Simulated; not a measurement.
Single points on TiCp(NH2)3 (C5H11N3Ti).

```yaml
crystal:
  periodic: [false, false, false]
  atoms:
    - {symbol: Ti, position_ang: [-0.007200, 0.015005, -0.605392]}
    - {symbol: C, position_ang: [-1.197831, -0.129897, 1.487790]}
    - {symbol: C, position_ang: [-0.463184, 1.089118, 1.501487]}
    - {symbol: C, position_ang: [0.914057, 0.769444, 1.504407]}
    - {symbol: C, position_ang: [1.034572, -0.648301, 1.487142]}
    - {symbol: C, position_ang: [-0.269236, -1.200451, 1.497803]}
    - {symbol: H, position_ang: [-2.283325, -0.218587, 1.457434]}
    - {symbol: H, position_ang: [-0.891878, 2.089202, 1.485771]}
    - {symbol: H, position_ang: [1.739411, 1.479166, 1.475850]}
    - {symbol: H, position_ang: [1.966264, -1.211695, 1.460453]}
    - {symbol: H, position_ang: [-0.511956, -2.260727, 1.460927]}
    - {symbol: N, position_ang: [1.716462, -0.025255, -1.392768]}
    - {symbol: H, position_ang: [1.900576, 0.517436, -2.233500]}
    - {symbol: H, position_ang: [2.587348, -0.402281, -1.028344]}
    - {symbol: N, position_ang: [-0.785423, 1.513885, -1.467106]}
    - {symbol: H, position_ang: [-0.720415, 2.494950, -1.204979]}
    - {symbol: H, position_ang: [-1.497623, 1.395106, -2.183086]}
    - {symbol: N, position_ang: [-0.940176, -1.421937, -1.416107]}
    - {symbol: H, position_ang: [-0.567255, -1.888365, -2.240451]}
    - {symbol: H, position_ang: [-1.723217, -1.955805, -1.047339]}
basis:
  gaussian: {orbitals: def2-TZVP, initial_orbitals: start.molden}
hamiltonian: {xc: pbe0, dispersion: d4}
scf: {omitted_lower_state_checks: [starts]}
output: {orbitals: {seedname: orbitals}}
```

The file start.molden holds the orbitals of an earlier run on this structure, at another level or in another basis.

```sh
$ dft run in.yaml --threads 4 --pin off --events-out ev --progress --plain --max-ram 4787MiB
```

It prints (some lines left out):

```
Functional definition: PBE0
2315 factors; their error is unknown
mean field evaluation 1: about -32933.8380 eV, gradient 1.6e2 eV
mean field evaluation 2: about -32939.0678 eV, gradient 5.6e0 eV
mean field evaluation 4: about -32939.3133 eV, gradient 7.1e-1 eV
mean field evaluation 8: about -32939.3142 eV, gradient 1.3e-5 eV
mean field -32939.31417345 eV, -1210.4974688051 hartree, gradient 1.3e-5 eV, S^2 0.000000; 0 other end points of the search recorded, 0 dependent functions left out
reference -32939.31421676 eV, -1210.4974703967 hartree; 42, 42 occupied and 317, 317 virtual orbitals, 2315 factors
Total energy: -32939.81152562 eV, -1210.5157461605 hartree
Checks for a lower state left out: starts
```

Hardware: 4 threads of Arm Neoverse V1 on a shared host. Wall time 14 s, peak host memory 1.5 GiB.

The first input with `gaussian: {orbitals: def2-TZVPD, initial_orbitals: start.molden}` (abridged; 22 s):

```
Functional definition: PBE0
mean field -32939.39168396 eV, -1210.5003172639 hartree, gradient 2.5e-5 eV, S^2 0.000000
Total energy: -32939.88905493 eV, -1210.5185953101 hartree
Checks for a lower state left out: starts
```

As the first input, with `hamiltonian: {xc: pbe, dispersion: d4}` (abridged; 8 s):

```
Functional definition: PBE
mean field -32938.47871547 eV, -1210.4667662907 hartree, gradient 1.1e-5 eV, S^2 0.000000
Total energy: -32939.05563829 eV, -1210.4879678132 hartree
Checks for a lower state left out: starts
```

First input, but with `gaussian: {orbitals: def2-SVP, initial_orbitals: start.molden}` (abridged; 6 s):

```
Functional definition: PBE0
mean field -32925.34615025 eV, -1209.9841534204 hartree, gradient 1.8e-5 eV, S^2 0.000000
Total energy: -32925.84350759 eV, -1210.0024309655 hartree
Checks for a lower state left out: starts
```

As the first input, with `gaussian: {orbitals: def2-TZVPD, initial_orbitals: start.molden}`, `hamiltonian: {xc: {name: B3LYP}, dispersion: d4}` (abridged; 23 s):

```
Functional definition: B3LYP
mean field -32957.11753388 eV, -1211.1517302334 hartree, gradient 3.9e-5 eV, S^2 0.000000
Total energy: -32958.03016127 eV, -1211.1852686713 hartree
Checks for a lower state left out: starts
```

As the first input, with `hamiltonian: {xc: {name: B3LYP}, dispersion: d4}`, `output: {forces: true, orbitals: {seedname: orbitals}}` (abridged; 21 s):

```
Functional definition: B3LYP
mean field -32957.03466822 eV, -1211.1486849767 hartree, gradient 2.2e-5 eV, S^2 0.000000
Total energy: -32957.94722825 eV, -1211.1822209391 hartree
Atom 0 force    -0.000227    -0.023640     0.416402 eV/Å
Atom 1 force    -0.066794    -0.020370     0.024326 eV/Å
Atom 2 force    -0.004220     0.057025     0.022010 eV/Å
Atom 3 force     0.030993     0.041990    -0.002820 eV/Å
Atom 4 force     0.047794    -0.042232     0.029620 eV/Å
Atom 5 force    -0.013222    -0.033560    -0.008992 eV/Å
Atom 6 force     0.386587     0.030296     0.007214 eV/Å
Atom 7 force     0.152647    -0.353083     0.010480 eV/Å
Atom 8 force    -0.298741    -0.251303     0.014439 eV/Å
Atom 9 force    -0.326966     0.198653     0.005684 eV/Å
Atom 10 force     0.087375     0.378782     0.018794 eV/Å
Atom 11 force     0.667256     0.042350    -0.284583 eV/Å
Atom 12 force    -0.040576    -0.168538     0.241372 eV/Å
Atom 13 force    -0.263456     0.110451    -0.135540 eV/Å
Atom 14 force    -0.351341     0.567589    -0.287370 eV/Å
Atom 15 force    -0.038642    -0.289437    -0.099843 eV/Å
Atom 16 force     0.216074     0.048705     0.197785 eV/Å
Atom 17 force    -0.295976    -0.582320    -0.272757 eV/Å
Atom 18 force    -0.123140     0.133812     0.238788 eV/Å
Atom 19 force     0.234576     0.154830    -0.135009 eV/Å
Dipole moment:    -0.003801     0.001821    -0.064568 e Å
Checks for a lower state left out: starts
```

Geometry: B3LYP-D4/def2-SVP.

B3LYP takes the VWN-RPA correlation.
